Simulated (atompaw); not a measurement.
**Pseudopotential generation for neptunium: PAW (atompaw), PBEsol, non-relativistic.**

atompaw 4.2.0.5 input, output lines left out:

```
Np 93
GGA-PBESOL loggrid 2001 logderivrange -5 5 251
7 7 6 5 0 0
7 1 0
6 2 1
5 3 4
0 0 0
c
c
c
c
c
v
v
c
c
c
c
v
v
c
c
c
v
c
v
3
3.00 2.80 2.65 1.80
n
n
y
0.1
n
y
0.8
n
custom polynom2 7 10 vanderbiltortho sinc
4 0 troulliermartins
2.40
3.00
2.60
3.00
3.00
2.40
3.00
1.80
```

All-electron outer shells of the reference configuration (PBEsol, non-relativistic, ld1.x):

```tsv
shell	level (eV)	outermost node (bohr)	outermost maximum (bohr)
5p	-199.25	0.42	0.73
5d	-110.64	0.42	0.78
6s	-36.95	0.87	1.52
6p	-22.86	0.91	1.66
5f	-11.16	0.42	0.96
6d	-3.78	1.04	2.24
7s	-3.49	1.98	4.02
7p	-1.42	2.27	5.04
```

(1) Does this generation succeed?

## Answers

(1) No. atompaw 4.2.0.5 stopped with "atompaw: The overlap operator has at least one negative eigenvalue!": the overlap operator built from these waves and projectors is not positive definite.

Cost: the atompaw run behind this lasted 1.6 s of wall time on one thread (processor not recorded).
